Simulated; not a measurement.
Values are calculated unless marked as measured or tabulated.
Species: U. Configuration: [Rn] 5f4 6d1 7s1 (not the ground configuration).

Level of theory: Dirac Kohn-Sham, LDA (Slater exchange, Perdew-Wang correlation), spin-unpolarised, spherical densities, finite nucleus; open shells are shared between the two j in proportion to 2j + 1; Fermi nuclear charge, rms radius 5.8571 fm (a radial shooting solver on a logarithmic mesh with Libxc functionals).

Energy parts (eV):
part                       energy
total                  -763299.59
kinetic                 932985.32
electron-nucleus      -1968940.60
Hartree                 285293.80
exchange-correlation    -12638.12

Orbitals (lengths in bohr, moments of r in powers of bohr; r(max) is where P^2 peaks):
1s1/2: occ. 2; eigenvalue (eV) -115556.9; r(max) 0.008138; <r^4> 1.968e-07; small-component weight 1.27e-01
2s1/2: occ. 2; eigenvalue (eV) -21582.13; r(max) 0.04861; <r^4> 0.00002669; small-component weight 3.00e-02
2p1/2: occ. 2; eigenvalue (eV) -20839.89; r(max) 0.03465; <r^4> 0.00001522; small-component weight 3.02e-02
2p3/2: occ. 4; eigenvalue (eV) -17017.13; r(max) 0.04358; <r^4> 0.00002873; small-component weight 2.55e-02
3s1/2: occ. 2; eigenvalue (eV) -5444.526; r(max) 0.1372; <r^4> 0.0009496; small-component weight 1.03e-02
3p1/2: occ. 2; eigenvalue (eV) -5100.871; r(max) 0.1269; <r^4> 0.0008033; small-component weight 1.03e-02
3p3/2: occ. 4; eigenvalue (eV) -4220.290; r(max) 0.1446; <r^4> 0.001276; small-component weight 8.89e-03
3d3/2: occ. 4; eigenvalue (eV) -3665.019; r(max) 0.1112; <r^4> 0.0008076; small-component weight 8.78e-03
3d5/2: occ. 6; eigenvalue (eV) -3486.133; r(max) 0.1159; <r^4> 0.0009222; small-component weight 8.44e-03
4s1/2: occ. 2; eigenvalue (eV) -1382.958; r(max) 0.3053; <r^4> 0.01931; small-component weight 3.73e-03
4p1/2: occ. 2; eigenvalue (eV) -1227.123; r(max) 0.3010; <r^4> 0.01962; small-component weight 3.64e-03
4p3/2: occ. 4; eigenvalue (eV) -997.3102; r(max) 0.3356; <r^4> 0.02994; small-component weight 3.10e-03
4d3/2: occ. 4; eigenvalue (eV) -746.0658; r(max) 0.3233; <r^4> 0.03144; small-component weight 2.90e-03
4d5/2: occ. 6; eigenvalue (eV) -703.7700; r(max) 0.3332; <r^4> 0.03534; small-component weight 2.77e-03
4f5/2: occ. 6; eigenvalue (eV) -373.2708; r(max) 0.2831; <r^4> 0.03780; small-component weight 2.43e-03
4f7/2: occ. 8; eigenvalue (eV) -362.2519; r(max) 0.2875; <r^4> 0.04002; small-component weight 2.38e-03
5s1/2: occ. 2; eigenvalue (eV) -304.2386; r(max) 0.6342; <r^4> 0.3497; small-component weight 1.20e-03
5p1/2: occ. 2; eigenvalue (eV) -243.4559; r(max) 0.6522; <r^4> 0.4204; small-component weight 1.11e-03
5p3/2: occ. 4; eigenvalue (eV) -188.8171; r(max) 0.7247; <r^4> 0.6505; small-component weight 9.26e-04
5d3/2: occ. 4; eigenvalue (eV) -99.3992; r(max) 0.7845; <r^4> 1.123; small-component weight 7.31e-04
5d5/2: occ. 6; eigenvalue (eV) -91.3303; r(max) 0.8085; <r^4> 1.282; small-component weight 6.91e-04
5f5/2: occ. 1.71429; eigenvalue (eV) -0.8976; r(max) 1.068; <r^4> 57.16; small-component weight 2.66e-04
5f7/2: occ. 2.28571; eigenvalue (eV) -0.1649; r(max) 1.091; <r^4> 163.1; small-component weight 2.44e-04
6s1/2: occ. 2; eigenvalue (eV) -44.7700; r(max) 1.356; <r^4> 8.854; small-component weight 2.86e-04
6p1/2: occ. 2; eigenvalue (eV) -27.4683; r(max) 1.484; <r^4> 15.05; small-component weight 2.25e-04
6p3/2: occ. 4; eigenvalue (eV) -18.9190; r(max) 1.690; <r^4> 27.55; small-component weight 1.68e-04
6d3/2: occ. 0.4; eigenvalue (eV) -1.7665; r(max) 2.505; <r^4> 530.2; small-component weight 4.95e-05
6d5/2: occ. 0.6; eigenvalue (eV) -1.3986; r(max) 2.676; <r^4> 767.6; small-component weight 4.15e-05
7s1/2: occ. 1; eigenvalue (eV) -3.8297; r(max) 3.601; <r^4> 669.5; small-component weight 3.18e-05

The highest occupied level is 5f7/2 at -0.165 eV. The density falls to 0.001 e/bohr^3 at r = 5.20 bohr. The electron density at the nucleus is 6.108e+06 e/bohr^3.

The run behind this took 0.41 s of wall time on one thread (processor not recorded).
